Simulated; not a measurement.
## Nudged elastic band run: BH7O3Si

Input file:

```yaml
crystal:
  periodic: [false, false, false]
  atoms:
    - { symbol: B, position_ang: [0.016758, -0.86281, -0.141942] }
    - { symbol: O, position_ang: [-0.917345, 0.140623, 0.087266] }
    - { symbol: H, position_ang: [-1.60961, 0.177884, -0.5817] }
    - { symbol: O, position_ang: [1.015323, -1.038094, 0.737697] }
    - { symbol: H, position_ang: [0.963269, -0.396489, 1.477882] }
    - { symbol: H, position_ang: [-0.078476, -1.581004, -1.111812] }
    - { symbol: O, position_ang: [0.270001, 1.128258, 2.299422] }
    - { symbol: Si, position_ang: [1.049829, 2.611694, 2.205777] }
    - { symbol: H, position_ang: [1.963594, 2.678206, 1.021396] }
    - { symbol: H, position_ang: [0.056237, 3.72689, 2.093055] }
    - { symbol: H, position_ang: [1.849009, 2.760684, 3.452837] }
    - { symbol: H, position_ang: [-0.43259, 0.993158, 1.632022] }
basis:
  gaussian: { orbitals: def2-SVP }
hamiltonian:
  xc: r2scan
  dispersion: d4
neb:
  order_check: false
  images: 9
  f_tol: 0.05
  max_iterations: 60
  final_atoms:
    - { symbol: B, position_ang: [0.77038642, 0.17360909, 0.36356148] }
    - { symbol: O, position_ang: [-1.87812119, 0.06151221, 0.77334906] }
    - { symbol: H, position_ang: [-2.04701534, -0.12653542, -0.15968217] }
    - { symbol: O, position_ang: [1.31938422, -0.59450516, 1.34304037] }
    - { symbol: H, position_ang: [1.37595451, -1.52803789, 1.11041328] }
    - { symbol: H, position_ang: [0.51003094, -0.25331513, -0.73903754] }
    - { symbol: O, position_ang: [0.63400566, 1.51673045, 0.60752756] }
    - { symbol: Si, position_ang: [1.14511392, 2.33414718, 1.99199185] }
    - { symbol: H, position_ang: [0.39848964, 1.85986763, 3.19165018] }
    - { symbol: H, position_ang: [2.610666, 2.16000834, 2.19504499] }
    - { symbol: H, position_ang: [0.83843868, 3.77050754, 1.75148922] }
    - { symbol: H, position_ang: [-1.53133445, 0.96501116, 0.74255173] }
  initial_path:
    images:
      - { positions_ang: [[0.016758, -0.86281, -0.141942], [-0.917345, 0.140623, 0.087266], [-1.60961, 0.177884, -0.5817], [1.015323, -1.038094, 0.737697], [0.963269, -0.396489, 1.477882], [-0.078476, -1.581004, -1.111812], [0.270001, 1.128258, 2.299422], [1.049829, 2.611694, 2.205777], [1.963594, 2.678206, 1.021396], [0.056237, 3.72689, 2.093055], [1.849009, 2.760684, 3.452837], [-0.43259, 0.993158, 1.632022]] }
      - { positions_ang: [[0.09140637, -0.7734968, -0.0254338], [-0.87845354, 0.29682733, 0.21051981], [-1.50966698, 0.38572311, -0.50162262], [0.96767328, -1.07731662, 0.89453834], [0.79553238, -0.71704761, 1.50556147], [0.10037521, -1.3909069, -1.01938969], [0.47574976, 1.09467815, 2.01785556], [0.98143729, 2.540295, 2.12161434], [1.42925587, 2.55125715, 1.23130958], [0.33436551, 3.45321701, 2.28240443], [1.65334613, 2.90622735, 2.96656926], [-0.29502227, 1.06954285, 1.48797332]] }
      - { positions_ang: [[0.16605473, -0.6841836, 0.0910744], [-0.83956207, 0.45303166, 0.33377362], [-1.40972396, 0.59356222, -0.42154524], [0.92002355, -1.11653925, 1.05137967], [0.62779575, -1.03760622, 1.53324095], [0.27922642, -1.20080981, -0.92696738], [0.68149851, 1.06109829, 1.73628913], [0.91304558, 2.46889599, 2.03745168], [0.89491774, 2.42430831, 1.44122316], [0.61249402, 3.17954402, 2.47175385], [1.45768326, 3.05177071, 2.48030153], [-0.15745453, 1.14592769, 1.34392463]] }
      - { positions_ang: [[0.2407031, -0.5948704, 0.20758259], [-0.80067061, 0.60923599, 0.45702744], [-1.30978094, 0.80140132, -0.34146786], [0.87237383, -1.15576187, 1.20822101], [0.46005913, -1.35816484, 1.56092042], [0.45807764, -1.01071271, -0.83454507], [0.88724727, 1.02751844, 1.45472269], [0.84465387, 2.39749699, 1.95328902], [0.36057961, 2.29735946, 1.65113674], [0.89062253, 2.90587103, 2.66110328], [1.26202039, 3.19731406, 1.99403379], [-0.0198868, 1.22231254, 1.19987595]] }
      - { positions_ang: [[0.31535146, -0.5055572, 0.32409079], [-0.76177914, 0.76544032, 0.58028125], [-1.20983792, 1.00924043, -0.26139047], [0.8247241, -1.1949845, 1.36506234], [0.29232251, -1.67872345, 1.5885999], [0.63692885, -0.82061561, -0.74212276], [1.09299603, 0.99393859, 1.17315625], [0.77626215, 2.32609798, 1.86912636], [-0.17375853, 2.17041061, 1.86105032], [1.16875104, 2.63219804, 2.8504527], [1.06635752, 3.34285741, 1.50776605], [0.11768094, 1.29869739, 1.05582727]] }
      - { positions_ang: [[0.38999983, -0.416244, 0.44059899], [-0.72288768, 0.92164464, 0.70353506], [-1.1098949, 1.21707954, -0.18131309], [0.77707438, -1.23420712, 1.52190368], [0.12458588, -1.99928206, 1.61627937], [0.81578006, -0.63051852, -0.64970045], [1.29874479, 0.96035873, 0.89158982], [0.70787044, 2.25469898, 1.7849637], [-0.70809666, 2.04346176, 2.0709639], [1.44687954, 2.35852504, 3.03980213], [0.87069465, 3.48840077, 1.02149832], [0.25524867, 1.37508223, 0.91177859]] }
      - { positions_ang: [[0.46607715, -0.29827338, 0.42519149], [-0.95393438, 0.74961816, 0.71749786], [-1.29731899, 0.94835655, -0.17698691], [0.88553634, -1.10626673, 1.48613102], [0.37485961, -1.90503323, 1.51510615], [0.75463024, -0.55507784, -0.66756787], [1.16579696, 1.07163308, 0.83477736], [0.79531914, 2.27058862, 1.82636933], [-0.4867794, 2.00674294, 2.29510115], [1.67963684, 2.3188217, 2.8708507], [0.86424345, 3.54482212, 1.1674965], [-0.10206795, 1.29306802, 0.87793321]] }
      - { positions_ang: [[0.54215446, -0.18030276, 0.40978399], [-1.18498109, 0.57759167, 0.73146066], [-1.48474308, 0.67963355, -0.17266073], [0.99399831, -0.97832634, 1.45035836], [0.62513333, -1.81078439, 1.41393293], [0.69348041, -0.47963716, -0.68543529], [1.03284914, 1.18290742, 0.77796491], [0.88276783, 2.28647826, 1.86777496], [-0.26546214, 1.97002411, 2.51923841], [1.91239413, 2.27911836, 2.70189927], [0.85779226, 3.60124348, 1.31349468], [-0.45938458, 1.2110538, 0.84408784]] }
      - { positions_ang: [[0.61823178, -0.06233214, 0.39437649], [-1.41602779, 0.40556518, 0.74542346], [-1.67216717, 0.41091056, -0.16833454], [1.10246028, -0.85038594, 1.41458569], [0.87540706, -1.71653556, 1.31275972], [0.63233059, -0.40419648, -0.70330271], [0.89990131, 1.29418176, 0.72115246], [0.97021653, 2.3023679, 1.90918059], [-0.04414488, 1.93330528, 2.74337567], [2.14515142, 2.23941502, 2.53294784], [0.85134106, 3.65766483, 1.45949286], [-0.8167012, 1.12903959, 0.81024247]] }
      - { positions_ang: [[0.6943091, 0.05563847, 0.37896898], [-1.64707449, 0.2335387, 0.75938626], [-1.85959125, 0.14218757, -0.16400836], [1.21092225, -0.72244555, 1.37881303], [1.12568079, -1.62228672, 1.2115865], [0.57118077, -0.32875581, -0.72117013], [0.76695349, 1.4054561, 0.66434001], [1.05766523, 2.31825754, 1.95058622], [0.17717238, 1.89658645, 2.96751293], [2.37790871, 2.19971168, 2.36399642], [0.84488987, 3.71408619, 1.60549104], [-1.17401783, 1.04702538, 0.7763971]] }
      - { positions_ang: [[0.77038642, 0.17360909, 0.36356148], [-1.87812119, 0.06151221, 0.77334906], [-2.04701534, -0.12653542, -0.15968217], [1.31938422, -0.59450516, 1.34304037], [1.37595451, -1.52803789, 1.11041328], [0.51003094, -0.25331513, -0.73903754], [0.63400566, 1.51673045, 0.60752756], [1.14511392, 2.33414718, 1.99199185], [0.39848964, 1.85986763, 3.19165018], [2.610666, 2.16000834, 2.19504499], [0.83843868, 3.77050754, 1.75148922], [-1.53133445, 0.96501116, 0.74255173]] }
```

Command:

```bash
$ dft run input.yaml --threads 4 --pin off --max-ram 5120MiB --backend cpu --events-out ev --progress --plain --runs-dir out
```

Output, in part (warnings, iteration lines):

```
WARN: NEB end point (image 0): max|allowed force component| = 1.034e-1 eV/Å (the criterion of neb.relax_end_points is 1.000e-2). That is over neb.f_tol: it is no minimum, so the barrier can be far off. Relax it first
NEB end point (image 10): max|allowed force component| = 2.034e-2 eV/Å (the criterion of neb.relax_end_points is 1.000e-2)
NEB iter   1: max|band force component| = 1.660e2 eV/Å  barrier→ = 82.4667 eV  barrier← = 82.1811 eV  Δτ_max = 0.2000 Å  (300 SCF iters)
NEB iter   2: max|band force component| = 4.599e1 eV/Å  barrier→ = 31.2174 eV  barrier← = 30.9318 eV  Δτ_max = 0.2000 Å  (306 SCF iters)
NEB iter   3: max|band force component| = 2.677e1 eV/Å  barrier→ = 18.0166 eV  barrier← = 17.7310 eV  Δτ_max = 0.1973 Å  (288 SCF iters)
NEB iter   4: max|band force component| = 1.344e1 eV/Å  barrier→ = 8.8486 eV  barrier← = 8.5630 eV  Δτ_max = 0.2000 Å  (292 SCF iters)
NEB iter   5: max|band force component| = 6.803e0 eV/Å  barrier→ = 3.8727 eV  barrier← = 3.5871 eV  Δτ_max = 0.2000 Å  (290 SCF iters)
NEB iter   6: max|band force component| = 3.709e0 eV/Å  barrier→ = 1.6249 eV  barrier← = 1.3393 eV  Δτ_max = 0.2000 Å  (283 SCF iters)
NEB iter   7: max|band force component| = 9.822e0 eV/Å  barrier→ = 2.2036 eV  barrier← = 1.9180 eV  Δτ_max = 0.1011 Å  (282 SCF iters)
NEB iter   8: max|band force component| = 1.811e0 eV/Å  barrier→ = 1.5077 eV  barrier← = 1.2221 eV  Δτ_max = 0.2000 Å  (267 SCF iters)
NEB iter   9: max|band force component| = 1.530e0 eV/Å  barrier→ = 1.3992 eV  barrier← = 1.1136 eV  Δτ_max = 0.2000 Å  (278 SCF iters)
NEB iter  10: max|band force component| = 9.159e-1 eV/Å  barrier→ = 1.0273 eV  barrier← = 0.7417 eV  Δτ_max = 0.2000 Å  (276 SCF iters)
NEB iter  11: max|band force component| = 1.092e0 eV/Å  barrier→ = 0.8095 eV  barrier← = 0.5239 eV  Δτ_max = 0.1013 Å  (291 SCF iters)
NEB iter  12: max|band force component| = 6.418e-1 eV/Å  barrier→ = 0.7691 eV  barrier← = 0.4835 eV  Δτ_max = 0.1001 Å  (260 SCF iters)
NEB iter  13: max|band force component| = 5.571e-1 eV/Å  barrier→ = 0.8276 eV  barrier← = 0.5420 eV  Δτ_max = 0.1004 Å  (260 SCF iters)
NEB iter  14: max|band force component| = 6.301e-1 eV/Å  barrier→ = 0.9044 eV  barrier← = 0.6188 eV  Δτ_max = 0.1002 Å  (259 SCF iters)
NEB iter  15: max|band force component| = 7.838e-1 eV/Å  barrier→ = 1.0191 eV  barrier← = 0.7335 eV  Δτ_max = 0.1008 Å  (261 SCF iters)
NEB iter  16: max|band force component| = 9.131e-1 eV/Å  barrier→ = 1.2033 eV  barrier← = 0.9177 eV  Δτ_max = 0.2000 Å  (257 SCF iters)
NEB iter  17: max|band force component| = 1.468e0 eV/Å  barrier→ = 1.6834 eV  barrier← = 1.3978 eV  Δτ_max = 0.1003 Å  (267 SCF iters)
NEB iter  18: max|band force component| = 1.061e0 eV/Å  barrier→ = 1.8413 eV  barrier← = 1.5557 eV  Δτ_max = 0.1012 Å  (260 SCF iters)
NEB iter  19: max|band force component| = 1.082e0 eV/Å  barrier→ = 1.7977 eV  barrier← = 1.5121 eV  Δτ_max = 0.0509 Å  (267 SCF iters)
NEB iter  20: max|band force component| = 1.127e0 eV/Å  barrier→ = 1.7044 eV  barrier← = 1.4188 eV  Δτ_max = 0.0501 Å  (265 SCF iters)
NEB iter  21: max|band force component| = 1.239e0 eV/Å  barrier→ = 1.5793 eV  barrier← = 1.2937 eV  Δτ_max = 0.1002 Å  (259 SCF iters)
NEB iter  22: max|band force component| = 1.508e0 eV/Å  barrier→ = 1.3645 eV  barrier← = 1.0789 eV  Δτ_max = 0.1995 Å  (255 SCF iters)
NEB iter  23: max|band force component| = 2.256e0 eV/Å  barrier→ = 1.1053 eV  barrier← = 0.8197 eV  Δτ_max = 0.1006 Å  (270 SCF iters)
NEB iter  24: max|band force component| = 1.588e0 eV/Å  barrier→ = 0.8758 eV  barrier← = 0.5902 eV  Δτ_max = 0.1002 Å  (259 SCF iters)
NEB iter  25: max|band force component| = 1.248e0 eV/Å  barrier→ = 0.7215 eV  barrier← = 0.4359 eV  Δτ_max = 0.2000 Å  (260 SCF iters)
NEB iter  26: max|band force component| = 5.482e0 eV/Å  barrier→ = 0.7633 eV  barrier← = 0.4777 eV  Δτ_max = 0.1008 Å  (276 SCF iters)
NEB iter  27: max|band force component| = 8.465e-1 eV/Å  barrier→ = 0.5936 eV  barrier← = 0.3080 eV  Δτ_max = 0.2000 Å  (261 SCF iters)
NEB iter  28: max|band force component| = 7.127e-1 eV/Å  barrier→ = 0.6025 eV  barrier← = 0.3169 eV  Δτ_max = 0.2000 Å  (269 SCF iters)
NEB iter  29: max|band force component| = 4.887e-1 eV/Å  barrier→ = 0.5798 eV  barrier← = 0.2942 eV  CI = image 6  Δτ_max = 0.2000 Å  (264 SCF iters)
NEB iter  30: max|band force component| = 8.772e-1 eV/Å  barrier→ = 0.5437 eV  barrier← = 0.2581 eV  CI = image 6  Δτ_max = 0.1006 Å  (287 SCF iters)
NEB iter  31: max|band force component| = 5.130e-1 eV/Å  barrier→ = 0.5299 eV  barrier← = 0.2443 eV  CI = image 6  Δτ_max = 0.2000 Å  (258 SCF iters)
NEB iter  32: max|band force component| = 5.288e-1 eV/Å  barrier→ = 0.5023 eV  barrier← = 0.2167 eV  CI = image 6  Δτ_max = 0.1994 Å  (256 SCF iters)
NEB iter  33: max|band force component| = 5.902e-1 eV/Å  barrier→ = 0.4859 eV  barrier← = 0.2003 eV  CI = image 6  Δτ_max = 0.1996 Å  (259 SCF iters)
NEB iter  34: max|band force component| = 9.159e-1 eV/Å  barrier→ = 0.5207 eV  barrier← = 0.2351 eV  CI = image 6  Δτ_max = 0.0991 Å  (258 SCF iters)
NEB iter  35: max|band force component| = 7.124e-1 eV/Å  barrier→ = 0.5278 eV  barrier← = 0.2422 eV  CI = image 6  Δτ_max = 0.2000 Å  (261 SCF iters)
NEB iter  36: max|band force component| = 7.892e-1 eV/Å  barrier→ = 0.5717 eV  barrier← = 0.2861 eV  CI = image 6  Δτ_max = 0.1919 Å  (264 SCF iters)
NEB iter  37: max|band force component| = 8.685e-1 eV/Å  barrier→ = 0.6002 eV  barrier← = 0.3146 eV  CI = image 6  Δτ_max = 0.1945 Å  (262 SCF iters)
NEB iter  38: max|band force component| = 8.691e-1 eV/Å  barrier→ = 0.6904 eV  barrier← = 0.4048 eV  CI = image 6  Δτ_max = 0.1918 Å  (259 SCF iters)
NEB iter  39: max|band force component| = 8.126e-1 eV/Å  barrier→ = 0.7054 eV  barrier← = 0.4198 eV  CI = image 6  Δτ_max = 0.1987 Å  (267 SCF iters)
NEB iter  40: max|band force component| = 7.725e-1 eV/Å  barrier→ = 0.7554 eV  barrier← = 0.4698 eV  CI = image 6  Δτ_max = 0.2000 Å  (264 SCF iters)
NEB iter  41: max|band force component| = 8.703e-1 eV/Å  barrier→ = 0.7696 eV  barrier← = 0.4840 eV  CI = image 6  Δτ_max = 0.1014 Å  (263 SCF iters)
NEB iter  42: max|band force component| = 8.566e-1 eV/Å  barrier→ = 0.7530 eV  barrier← = 0.4674 eV  CI = image 6  Δτ_max = 0.1029 Å  (257 SCF iters)
NEB iter  43: max|band force component| = 9.027e-1 eV/Å  barrier→ = 0.7324 eV  barrier← = 0.4468 eV  CI = image 6  Δτ_max = 0.2000 Å  (257 SCF iters)
NEB iter  44: max|band force component| = 9.510e-1 eV/Å  barrier→ = 0.6906 eV  barrier← = 0.4050 eV  CI = image 6  Δτ_max = 0.2000 Å  (256 SCF iters)
NEB iter  45: max|band force component| = 7.791e-1 eV/Å  barrier→ = 0.7245 eV  barrier← = 0.4389 eV  CI = image 6  Δτ_max = 0.1984 Å  (259 SCF iters)
NEB iter  46: max|band force component| = 5.069e-1 eV/Å  barrier→ = 0.7746 eV  barrier← = 0.4890 eV  CI = image 6  Δτ_max = 0.2000 Å  (264 SCF iters)
NEB iter  47: max|band force component| = 3.734e-1 eV/Å  barrier→ = 0.7649 eV  barrier← = 0.4793 eV  CI = image 6  Δτ_max = 0.1184 Å  (247 SCF iters)
NEB iter  48: max|band force component| = 3.685e-1 eV/Å  barrier→ = 0.7402 eV  barrier← = 0.4546 eV  CI = image 6  Δτ_max = 0.2000 Å  (265 SCF iters)
NEB iter  49: max|band force component| = 4.753e-1 eV/Å  barrier→ = 0.7345 eV  barrier← = 0.4489 eV  CI = image 6  Δτ_max = 0.1003 Å  (268 SCF iters)
NEB iter  50: max|band force component| = 3.688e-1 eV/Å  barrier→ = 0.7214 eV  barrier← = 0.4358 eV  CI = image 6  Δτ_max = 0.1001 Å  (265 SCF iters)
NEB iter  51: max|band force component| = 2.715e-1 eV/Å  barrier→ = 0.7092 eV  barrier← = 0.4236 eV  CI = image 6  Δτ_max = 0.0997 Å  (261 SCF iters)
NEB iter  52: max|band force component| = 2.634e-1 eV/Å  barrier→ = 0.6973 eV  barrier← = 0.4117 eV  CI = image 6  Δτ_max = 0.0500 Å  (263 SCF iters)
NEB iter  53: max|band force component| = 2.297e-1 eV/Å  barrier→ = 0.6928 eV  barrier← = 0.4072 eV  CI = image 6  Δτ_max = 0.0500 Å  (266 SCF iters)
NEB iter  54: max|band force component| = 2.243e-1 eV/Å  barrier→ = 0.6885 eV  barrier← = 0.4029 eV  CI = image 6  Δτ_max = 0.0500 Å  (267 SCF iters)
NEB iter  55: max|band force component| = 2.131e-1 eV/Å  barrier→ = 0.6846 eV  barrier← = 0.3990 eV  CI = image 6  Δτ_max = 0.0500 Å  (267 SCF iters)
NEB iter  56: max|band force component| = 2.030e-1 eV/Å  barrier→ = 0.6809 eV  barrier← = 0.3953 eV  CI = image 6  Δτ_max = 0.0506 Å  (264 SCF iters)
NEB iter  57: max|band force component| = 1.926e-1 eV/Å  barrier→ = 0.6776 eV  barrier← = 0.3920 eV  CI = image 6  Δτ_max = 0.0501 Å  (266 SCF iters)
NEB iter  58: max|band force component| = 3.149e-1 eV/Å  barrier→ = 0.6744 eV  barrier← = 0.3888 eV  CI = image 6  Δτ_max = 0.0251 Å  (261 SCF iters)
NEB iter  59: max|band force component| = 1.762e-1 eV/Å  barrier→ = 0.6727 eV  barrier← = 0.3871 eV  CI = image 6  Δτ_max = 0.0504 Å  (265 SCF iters)
NEB iter  60: max|band force component| = 1.625e-1 eV/Å  barrier→ = 0.6694 eV  barrier← = 0.3838 eV  CI = image 6  Δτ_max = 0.0503 Å  (261 SCF iters)
Error: NEB band did not converge after 60 iterations: max|band force component| = 1.62e-1 eV/Å (threshold 5.0e-2); raise `neb.max_iterations` in a new run, which can start from the last band evaluated (`neb.initial_path`, with `crystal.atoms` and `neb.final_atoms` set to its first and last images), …
```

The run ended unconverged. The band didn't meet its force threshold, so its energies are provisional: the largest band force was still 0.16 eV/Å, and over the last iterations the top stayed at 0.67 eV. Neighbouring images lie up to 2.6 Å apart, so the band is torn or far too coarse. The end points aren't both relaxed to the band's threshold either. The orbitals stay closed-shell, which can raise the energy where a bond breaks towards radicals; this wasn't checked here.

Final band (atoms are numbered from 1 in the order of the input):

```json
{"image": "0", "path coordinate (Å)": "0.00", "energy (kJ/mol)": "0.0", "B1–O2 (Å)": "1.39", "O7–H12 (Å)": "0.98", "B1–O7 (Å)": "3.16"}
{"image": "1", "path coordinate (Å)": "2.40", "energy (kJ/mol)": "0.3", "B1–O2 (Å)": "1.39", "O7–H12 (Å)": "0.98", "B1–O7 (Å)": "3.12"}
{"image": "2", "path coordinate (Å)": "4.80", "energy (kJ/mol)": "1.5", "B1–O2 (Å)": "1.39", "O7–H12 (Å)": "0.98", "B1–O7 (Å)": "3.13"}
{"image": "3", "path coordinate (Å)": "7.20", "energy (kJ/mol)": "0.0", "B1–O2 (Å)": "1.39", "O7–H12 (Å)": "0.98", "B1–O7 (Å)": "3.16"}
{"image": "4", "path coordinate (Å)": "9.60", "energy (kJ/mol)": "27.3", "B1–O2 (Å)": "1.39", "O7–H12 (Å)": "0.98", "B1–O7 (Å)": "2.92"}
{"image": "5", "path coordinate (Å)": "12.00", "energy (kJ/mol)": "34.3", "B1–O2 (Å)": "2.78", "O7–H12 (Å)": "2.33", "B1–O7 (Å)": "1.38"}
{"image": "6", "path coordinate (Å)": "14.40", "energy (kJ/mol)": "64.6", "B1–O2 (Å)": "3.24", "O7–H12 (Å)": "3.02", "B1–O7 (Å)": "1.37"}
{"image": "7", "path coordinate (Å)": "17.00", "energy (kJ/mol)": "29.5", "B1–O2 (Å)": "2.84", "O7–H12 (Å)": "3.32", "B1–O7 (Å)": "1.36"}
{"image": "8", "path coordinate (Å)": "19.58", "energy (kJ/mol)": "36.3", "B1–O2 (Å)": "2.51", "O7–H12 (Å)": "2.93", "B1–O7 (Å)": "1.37"}
{"image": "9", "path coordinate (Å)": "22.16", "energy (kJ/mol)": "26.8", "B1–O2 (Å)": "2.63", "O7–H12 (Å)": "3.00", "B1–O7 (Å)": "1.37"}
{"image": "10", "path coordinate (Å)": "24.74", "energy (kJ/mol)": "27.6", "B1–O2 (Å)": "2.68", "O7–H12 (Å)": "2.24", "B1–O7 (Å)": "1.37"}
```

Run time: 7.9 min on 4 threads of Intel(R) Xeon(R) 6975P-C (Granite Rapids), on a shared host, peak memory 0.21 GiB.
